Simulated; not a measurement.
The numbers below are computed, except where a source is named.
Species: the mendelevium ion Md47+. Configuration: [Kr] 4d10 4f8.

Level of theory: scalar-relativistic Kohn-Sham, PBE, spin-unpolarised, spherical densities, point nucleus (a radial shooting solver on a logarithmic mesh with Libxc functionals).

Energy parts (hartree):
| part | energy |
|---|---|
| total | -34277.4249 |
| kinetic | 42687.4762 |
| electron-nucleus | -84639.4907 |
| Hartree | 8151.3478 |
| exchange-correlation | -476.7583 |

Orbitals (lengths in bohr, moments of r in powers of bohr; <r^-3> diverges for s and p1/2; r(max) is where P^2 peaks):
orbital  occ.  eigenvalue (hartree)      <r>    r(max)  <r^-3>
1s          2             -5466.137  0.01176  0.006740       -
2s          2             -1120.646  0.04936   0.04142       -
2p          6             -908.7640  0.04749   0.03659   71630
3s          2             -344.9775   0.1274    0.1180       -
3p          6             -287.2753   0.1339    0.1234   18230
3d         10             -245.2864   0.1223    0.1013    1838
4s          2             -141.1345   0.2662    0.2578       -
4p          6             -121.4869   0.2875    0.2784    5529
4d         10             -105.0976   0.2911    0.2775   536.6
4f          8             -89.68902   0.2714    0.2312   130.8

The highest occupied level is 4f at -2440.6 eV. Summed over all electrons, <r^2> = 2.722 bohr^2, which gives a Langevin (diamagnetic) susceptibility term of -2.16 x 10^-6 cm^3/mol.

Timing: the run behind this took 0.13 s of wall time on one thread (processor not recorded).
